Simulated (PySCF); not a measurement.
Work out the structure from these simulated measurements.

Formula: C2H4O2Si.

- Valence photoelectron: vertical ionisation energy: 9.24 eV [ΔSCF B3LYP/def2-SVPD]
- 13C NMR: chemical shifts (computed TMS as zero) by class: 235.5 (2 C) ppm [GIAO PBE0/pcSseg-1]
- Dipole: 1.54 D [B3LYP/def2-SVPD]
- NMR, other nuclei: isotropic shieldings of nuclei other than C and H, by class: -627 (2 O), 418 (1 Si) ppm [GIAO PBE0/pcSseg-1]
- Rotational structure: rotational constants A, B, C: 8.340, 2.133, 1.894 GHz [PBE0-D3(BJ)/def2-SVP]
- UV, first state: lowest singlet excitation: 2.95 eV (420 nm, f = 0.010) [TDDFT B3LYP/def2-SVPD]
- Triplet: lowest triplet excitation (Tamm–Dancoff): 2.29 eV [TDA B3LYP/def2-SVPD]
- Polarisability: 61.7 au [B3LYP/def2-SVPD]
- UV, strongest line: among the 10 lowest singlet transitions: S4 at 4.86 eV (255 nm, f = 0.115) [TDDFT B3LYP/def2-SVPD]

Electronic properties: PySCF, gas phase, density fitting. Levels stand in brackets. The structure is a single PBE0-D3(BJ)/def2-SVP conformer in the gas phase; no vibrational or solvent corrections. Each NMR value is the plain mean over a class of atoms that symmetry, rotation or inversion makes alike.

Task: Give a SMILES that accounts for the data.

Result: Numbering: `[O:1]=[CH:2][SiH2:3][CH:4]=[O:5]`. Its formula, C2H4O2Si, gives 2 degrees of unsaturation: 0 rings and 2 π bonds in the structure found. 2 carbons fall into 1 class: carbonyl carbon [C2/C4] (235.5 ppm, 2 C, up to 2.3 ppm apart in this geometry). The other shieldings belong to: -627 ppm, carbonyl oxygen [O1/O5]; 418 ppm, SiH2 silicon [Si3]. S1 is mainly HOMO→LUMO (weight 0.86); the largest Löwdin shares of the orbital it empties are 0.29 on a carbonyl oxygen, 0.24 on a carbonyl oxygen, 0.12 on the SiH2 silicon and 0.12 on a carbonyl carbon, of the orbital it fills 0.23 on a carbonyl carbon, 0.20 on a carbonyl oxygen, 0.18 on a carbonyl carbon and 0.17 on a carbonyl oxygen. The optimised geometry has point group C1 and is an asymmetric top. Structure: `O=C[SiH2]C=O`. Computed isomers that give other values at the same levels: `C#C[SiH](O)O` (rotational constant A: 6.381 GHz; this holds for the one conformer computed). The assignments are read from this structure; whether some other isomer fits the data as well wasn't checked.

Conformer computed: `[O:1]=[CH:2][SiH2:3][CH:4]=[O:5]`: O1–C2–Si3–C4 80°, C2–Si3–C4–O5 107°.

Wall time of the runs with 9 atoms in the input: PBE0/pcSseg-1 NMR shielding, 5.9 s; PBE0-D3(BJ)/def2-SVP geometry optimisation (2 runs), 12 to 49 s each; TDDFT B3LYP/def2-SVPD, 44 s. They ran on one thread (processor not recorded). The times give a sense of scale, and aren't a controlled comparison.
